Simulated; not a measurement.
Species: C4H6N2, SMILES `Nc1ccc[nH]1` (charge 0, multiplicity 1).

Problem. Give a relaxed geometry from PBE0-D4/def2-TZVP.

Solution. Several could match; the one computed here: the end point of this relaxation, one of several conformers (outside a Z-matrix the atoms follow the SMILES, hydrogens last).
Cartesian coordinates (Å) in one orientation:
```xyz
12

N     -2.011    -0.365    -0.114
C     -0.640    -0.063    -0.055
C      0.097     1.065    -0.330
C      1.461     0.741    -0.116
C      1.514    -0.568     0.288
N      0.235    -1.042     0.315
H     -2.507    -0.080     0.722
H     -2.453     0.075    -0.908
H     -0.305     2.017    -0.638
H      2.309     1.396    -0.237
H      2.351    -1.191     0.556
H     -0.050    -1.984     0.516
```
